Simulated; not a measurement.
Fm3+, 97 electrons, occupied as [Rn] 5f10 6f1 (not the ground configuration).

Method: Dirac Kohn-Sham, PBE, spin-unpolarised, spherical densities, finite nucleus; open shells are shared between the two j in proportion to 2j + 1; Fermi nuclear charge, rms radius 5.89 fm (estimated from 0.836 A^(1/3) + 0.57 fm); computed with a radial shooting solver on a logarithmic mesh with Libxc functionals.

Energy parts (eV):
part                       energy
total                  -949089.60
kinetic                1221495.28
electron-nucleus      -2501253.66
Hartree                 345888.30
exchange-correlation    -15219.52

Orbitals (lengths in bohr, moments of r in powers of bohr):
orbital      occ.  eigenvalue (eV)      <r>       <r^4>      <r^2>
1s1/2           2        -142178.4  0.01201   1.242e-07  0.0002052
2s1/2           2        -27467.65  0.04948  0.00001609   0.002977
2p1/2           2        -26607.60  0.03950   8.905e-06   0.002004
2p3/2           4        -20761.57  0.05089  0.00001968   0.003160
3s1/2           2        -7143.296   0.1294   0.0005712    0.01934
3p1/2           2        -6740.250   0.1208   0.0004749    0.01719
3p3/2           4        -5364.121   0.1412   0.0008437    0.02321
3d3/2           4        -4728.615   0.1211   0.0005221    0.01722
3d5/2           6        -4464.189   0.1270   0.0006114    0.01880
4s1/2           2        -1934.440   0.2792     0.01112    0.08817
4p1/2           2        -1746.090   0.2760     0.01105    0.08689
4p3/2           4        -1372.500   0.3147     0.01837     0.1125
4d3/2           4        -1074.788   0.3084     0.01836     0.1095
4d5/2           6        -1008.451   0.3195     0.02098     0.1173
4f5/2           6        -616.1983   0.3022     0.01952     0.1061
4f7/2           8        -597.7708   0.3075     0.02079     0.1097
5s1/2           2        -475.6176   0.5673      0.1808     0.3600
5p1/2           2        -397.5827   0.5838      0.2081     0.3830
5p3/2           4        -300.6511   0.6646      0.3495     0.4959
5d3/2           4        -186.1037   0.7251      0.5320     0.5968
5d5/2           6        -171.6774   0.7523      0.6178     0.6424
6s1/2           2         -97.7169    1.226       3.999      1.678
6p1/2           2         -73.5381    1.345       5.985      2.028
6p3/2           4         -56.8265    1.573       11.18      2.768
5f5/2     4.28571         -45.5434    1.014       2.843      1.226
5f7/2     5.71429         -43.3425    1.040       3.186      1.293
6f5/2    0.428571         -11.6542    4.378       683.2      21.47
6f7/2    0.571429         -11.5785    4.421       706.4      21.87

The highest occupied level is 6f7/2 at -11.579 eV. The electron density at the nucleus is 1.218e+07 e/bohr^3. Summed over all electrons, <r^2> = 66.36 bohr^2, which gives a Langevin (diamagnetic) susceptibility term of -52.6 x 10^-6 cm^3/mol. The density falls to 0.001 e/bohr^3 at r = 4.56 bohr.

The run behind this took 0.24 s of wall time on one thread (processor not recorded).
